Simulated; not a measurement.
Reactions of Cl2GeH4OSi, SMILES `[OH][Ge]([SiH3])([Cl])[Cl]`.

Calculated with an electronic-structure code (gas phase, PBE0-D4/def2-TZVP geometries, no zero-point term in ΔE). CCSD(T)/CBS adds triple-zeta CCSD(T) − MP2 to the extrapolated MP2 energy (def2 sets, frozen cores). This one scheme is used for every species, atoms too. For atomizations the MP2-based limit and the directly extrapolated one differ by several kJ/mol either way, and by 10 to 25 for some Ge, Se and Sn compounds, so smaller differences from it don't rank the levels. Functionals use def2-TZVPP. B3LYP here is the variant with VWN-RPA as its local correlation; programs differ in this. Open shells (•) are unrestricted, without spin–orbit coupling. Spin–orbit coupling would lower the free atoms: a little for Cl, O, Si; clearly for Ge. Bonds to Ge are less sure, by a few kJ/mol each and by 10 to 20 or more in all where they break to atoms, as the def2 sets lack core-valence functions. Scalar relativity is left out up to krypton. One conformer a species, not always the lowest.

| reaction | CCSD(T)/CBS(def2) (kJ/mol) |
| --- | --- |
| `[OH][Ge]([SiH3])([Cl])[Cl]` + HCl → `[OH][Ge]([Cl])([Cl])[Cl]` + SiH₄ | -37 |
| `[OH][Ge]([SiH3])([Cl])[Cl]` → 2 Cl• + Ge• + 4 H• + O• + Si• | 2778 |
| `[OH][Ge]([SiH3])([Cl])[Cl]` + SiH₄ → `[SiH3][Ge]([SiH3])([Cl])[Cl]` + H₂O | ? |
| `[OH][Ge]([SiH3])([Cl])[Cl]` + H₂ → `[OH][GeH]([Cl])[Cl]` + SiH₄ | 6 |
| `[OH][Ge]([SiH3])([Cl])[Cl]` + H–F → `[OH][Ge]([F])([Cl])[Cl]` + SiH₄ | -27 |
| `[OH][Ge]([SiH3])([Cl])[Cl]` → `[OH][Ge][Cl]` + `[SiH3]Cl` | ? |
| `[OH][Ge]([SiH3])([Cl])[Cl]` + H₂O → `[OH][Ge]([OH])([SiH3])[Cl]` + HCl | 38 |
| `[OH][Ge]([SiH3])([Cl])[Cl]` → `[OH][GeH]([Cl])[Cl]` + `[SiH2]` | 262 |
| `[OH][Ge]([SiH3])([Cl])[Cl]` + CH₃OH → `C[O][Ge]([OH])([Cl])[Cl]` + SiH₄ | ? |
| `[OH][Ge]([SiH3])([Cl])[Cl]` + CH₄ → `[CH3][Ge]([SiH3])([Cl])[Cl]` + H₂O | 41 |

(1) Fill in the missing values. (Best estimate.)

Largest T1 diagnostic: 0.014, for `[SiH2]`.

Results:

(1) The program gave: `[OH][Ge]([SiH3])([Cl])[Cl]` + SiH₄ → `[SiH3][Ge]([SiH3])([Cl])[Cl]` + H₂O: +15.8 kJ/mol; `[OH][Ge]([SiH3])([Cl])[Cl]` → `[OH][Ge][Cl]` + `[SiH3]Cl`: +40.8 kJ/mol; `[OH][Ge]([SiH3])([Cl])[Cl]` + CH₃OH → `C[O][Ge]([OH])([Cl])[Cl]` + SiH₄: -16.3 kJ/mol.

Wall-clock times of runs on species here (2 to 11 atoms): PBE0-D4/def2-TZVPP single point (18 runs), 0.05 to 7.5 s each on 2 to 4 threads, plus one NVIDIA H100 GPU for 2 of the runs; CCSD(T)/def2-TZVPP single point (18 runs), 0.1 s to 6.5 min each on 2 to 4 threads, plus one NVIDIA H100 GPU for 2 of the runs; PBE0-D4/def2-TZVP relaxation (18 runs), 0.15 to 43 s each on 2 to 4 threads, plus one NVIDIA H100 GPU for 2 of the runs; PBE0-D4/def2-TZVP vibrational analysis (17 runs), 0.15 s to 4 min each on 2 to 4 threads, plus one NVIDIA H100 GPU for one of the runs. They ran on various AMD EPYC and Arm Neoverse processors (where recorded). Some hosts and some GPUs were shared, and the program was a development build.
